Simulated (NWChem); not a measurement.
```csv
,SMILES,formula,geometry optimised at
A,[CH3][Cd][Cl],CH3CdCl,PBE0/def2-SVP
B,O[Te][GeH3],GeH4TeO,PBE0/def2-SVP
C,C[Se]Cl,CH3ClSe,PBE0/def2-SVP
D,[F][Ga]([SH])[SH],GaH2S2F,PBE0/def2-SVP
```

**Question.** Rank by vertical ionisation energy (ΔSCF), lowest first, as NWChem gives it at PBE/def2-SVP; def2 core potentials past Kr. Flexible species stand in one conformer each, which need not be the lowest.

**Answer.** B (8.25 eV), C (8.60 eV), D (9.54 eV), A (10.06 eV)
